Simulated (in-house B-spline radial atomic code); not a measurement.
**Ionising Es5+ with different functionals**

Computed with a B-spline radial code for spherical atoms: four-component Dirac-Coulomb Hamiltonian, Fermi nucleus of rms radius 5.85048 fm, spin-restricted, spherical fractional occupations for the functionals. The ionisation energy is the difference of two self-consistent energies, [Rn] 5f8 → [Rn] 5f7, without Breit or QED terms; ε is the level of the shell that loses the electron (mean over j). The electron is taken from both j subshells in proportion to 2j + 1, so the result is a j average, not the step between ground levels.

Hybrids are left out here: with spherical fractional occupations of an open shell their exact exchange keeps a self-interaction that integer-occupation calculations don't have.

```json
{"method": "LDA VWN5", "rung": "LDA", "ΔSCF (eV)": "76.99", "-ε(5f) (eV)": "67.72"}
{"method": "relativistic LDA", "rung": "LDA", "ΔSCF (eV)": "77.21", "-ε(5f) (eV)": "67.93"}
{"method": "LDA PW92", "rung": "LDA", "ΔSCF (eV)": "76.98", "-ε(5f) (eV)": "67.71"}
{"method": "LDA exchange-only", "rung": "LDA", "ΔSCF (eV)": "75.06", "-ε(5f) (eV)": "65.82"}
{"method": "PBE", "rung": "GGA", "ΔSCF (eV)": "76.73", "-ε(5f) (eV)": "67.46"}
{"method": "PBEsol", "rung": "GGA", "ΔSCF (eV)": "76.76", "-ε(5f) (eV)": "67.49"}
{"method": "BLYP", "rung": "GGA", "ΔSCF (eV)": "76.44", "-ε(5f) (eV)": "67.18"}
{"method": "RPBE", "rung": "GGA", "ΔSCF (eV)": "?", "-ε(5f) (eV)": "?"}
{"method": "PW91", "rung": "GGA", "ΔSCF (eV)": "76.80", "-ε(5f) (eV)": "67.53"}
{"method": "BP86", "rung": "GGA", "ΔSCF (eV)": "?", "-ε(5f) (eV)": "?"}
{"method": "AM05", "rung": "GGA", "ΔSCF (eV)": "76.80", "-ε(5f) (eV)": "67.52"}
{"method": "OLYP", "rung": "GGA", "ΔSCF (eV)": "77.27", "-ε(5f) (eV)": "67.95"}
```

(1) What does BP86 give?

(2) What does RPBE give?

(3) How do they compare with the NIST value?

Answers

(1) ΔSCF 76.81 eV, and -ε(5f) = 67.54 eV.

(2) ΔSCF 76.68 eV, and -ε(5f) = 67.41 eV.

(3) NIST lists 71 eV ± 2 (tabulated theory, ground level to ground level). Errors run from +4.06 to +6.27 eV. The correlated functionals all miss on the same side by more than they spread, so the cause is common to them (Breit-QED terms, spin polarisation, the choice among j levels, multiplet and fine-structure energies, or a listed next ion that isn't the cheapest removal here) and closeness doesn't rank the functionals.

Time and hardware: 12 timed runs behind this took 2.4 to 3.1 s of wall time each (median 2.7 s), on one thread (processor not recorded).
